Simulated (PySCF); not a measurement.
Match the calculated data to a structure.

All candidates are C6H11NSi2.

- 1H NMR: chemical shifts (computed TMS as zero) by class: 4.70 (6 H), 3.69 (2 H), 2.02 (3 H) ppm [GIAO PBE0/pcSseg-1]
- Rotational structure: rotational constants A, B, C: 2.119, 0.399, 0.374 GHz [PBE0-D3(BJ)/def2-SVP]
- 13C NMR: chemical shifts (computed TMS as zero) by class: 80.7 (1 C), 77.6 (1 C), 76.4 (1 C), 71.0 (1 C), 42.4 (1 C), 5.4 (1 C) ppm [GIAO PBE0/pcSseg-1]
- Polarisability: 146.8 au [B3LYP/def2-SVPD]
- Valence photoelectron: vertical ionisation energy: 8.40 eV [ΔSCF B3LYP/def2-SVPD]
- Dipole: 1.19 D [B3LYP/def2-SVPD]

Electronic properties: PySCF, gas phase, density fitting. Levels stand in brackets. One conformer (not necessarily the lowest) at the PBE0-D3(BJ)/def2-SVP geometry, without solvent, vibrations or thermal averaging. Each NMR value is the plain mean over a class of atoms that symmetry, rotation or inversion makes alike.

Task: Which candidate is it?
A. `N#C[Si@H](/C=C\[SiH3])C1CC1`
B. `N#C/C=C/C[SiH2]/C=C\[SiH3]`
C. `CC#CC#CCN([SiH3])[SiH3]`
D. `C#CCC#C[Si@H]([SiH3])NC`
E. `N[SiH2][SiH2]c1ccccc1`

Result: C. It is `CC#CC#CCN([SiH3])[SiH3]`. Numbering: `[CH3:1][C:2]#[C:3][C:4]#[C:5][CH2:6][N:7]([SiH3:8])[SiH3:9]`. Its formula, C6H11NSi2, gives 4 degrees of unsaturation: 0 rings and 4 π bonds in the structure found. 6 carbons fall into 6 classes; from least to most shielded: alkyne carbon [C2] (80.7 ppm), alkyne carbon [C4] (77.6 ppm), alkyne carbon [C5] (76.4 ppm), alkyne carbon [C3] (71.0 ppm), sp3 carbon bound to nitrogen [C6] (42.4 ppm), propargylic carbon [C1] (5.4 ppm). Hydrogen classes from least to most shielded: 6 H on 2 SiH3 silicons, Si8/Si9 (4.70 ppm), 2 H on an sp3 carbon bound to nitrogen, C6 (3.69 ppm), 3 H on a propargylic carbon, C1 (2.02 ppm). By its constants the optimised geometry is an asymmetric top.

The others, at the same levels:
- `N#C[Si@H](/C=C\[SiH3])C1CC1` fails: its computed 13C shifts are 158.4 (1 C), 151.7 (1 C), 127.5 (1 C), 4.6 (1 C), 2.7 (1 C), -6.5 (1 C) ppm, 1H shifts are 7.19 (1 H), 6.85 (1 H), 5.00 (1 H), 4.20 (3 H), 0.83 (1 H), 0.83 (1 H), 0.25 (1 H), 0.23 (1 H), -0.16 (1 H) ppm and vertical ionisation energy is 9.91 eV (against 8.40 eV).
- `N#C/C=C/C[SiH2]/C=C\[SiH3]` fails: its computed 13C shifts are 161.5 (1 C), 160.4 (1 C), 148.7 (1 C), 123.2 (1 C), 106.7 (1 C), 23.2 (1 C) ppm, 1H shifts are 7.31 (1 H), 6.83 (1 H), 6.72 (1 H), 4.93 (1 H), 4.46 (2 H), 4.25 (3 H), 1.87 (2 H) ppm and vertical ionisation energy is 9.21 eV (against 8.40 eV).
- `N[SiH2][SiH2]c1ccccc1` fails: it has 4 carbon classes against 6; its computed 13C shifts are 141.8 (2 C), 135.0 (1 C), 134.8 (1 C), 133.8 (2 C) ppm, 1H shifts are 7.80 (2 H), 7.47 (2 H), 7.47 (1 H), 4.84 (2 H), 4.55 (2 H), -0.48 (2 H) ppm and static isotropic polarisability is 136.0 au (against 146.8 au).
- `C#CCC#C[Si@H]([SiH3])NC` fails: its computed 13C shifts are 110.2 (1 C), 88.4 (1 C), 79.8 (1 C), 75.5 (1 C), 32.2 (1 C), 12.6 (1 C) ppm, 1H shifts are 4.88 (1 H), 3.55 (3 H), 3.20 (1 H), 3.17 (1 H), 2.64 (3 H), 1.91 (1 H), 0.01 (1 H) ppm and static isotropic polarisability is 138.0 au (against 146.8 au).

Each candidate is one conformer, not necessarily the lowest. Dipoles, sizes and rotational constants follow the conformer. The torsions of the flexible species, by atom-mapped SMILES:
- `[CH3:1][C:2]#[C:3][C:4]#[C:5][CH2:6][N:7]([SiH3:8])[SiH3:9]`: C5–C6–N7–Si8 -85°
- `[N:1]#[C:2][Si@H:3](/[CH:4]=[CH:5]\[SiH3:6])[CH:7]1[CH2:8][CH2:9]1`: C2–Si3–C4–C5 164°, C2–Si3–C7–C8 145°
- `[N:1]#[C:2]/[CH:3]=[CH:4]/[CH2:5][SiH2:6]/[CH:7]=[CH:8]\[SiH3:9]`: C3–C4–C5–Si6 97°, C4–C5–Si6–C7 -66°, C5–Si6–C7–C8 84°
- `[NH2:1][SiH2:2][SiH2:3][c:4]1[cH:5][cH:6][cH:7][cH:8][cH:9]1`: N1–Si2–Si3–C4 39°, Si2–Si3–C4–C5 -79°, H–N1–Si2–Si3 172°, H–N1–Si2–Si3 -50°
- `[CH:1]#[C:2][CH2:3][C:4]#[C:5][Si@H:6]([SiH3:7])[NH:8][CH3:9]`: C5–Si6–N8–C9 68°

Wall times with 20 atoms in the input: PBE0/pcSseg-1 NMR shielding (5 runs), 38 s to 1.9 min each; PBE0-D3(BJ)/def2-SVP geometry optimisation, 3 min; TDDFT B3LYP/def2-SVPD (5 runs), 6.3 to 19 min each. They ran on one thread of various Arm Neoverse processors. Each time covers all that its run computed. The hosts were shared, so the times are rough.
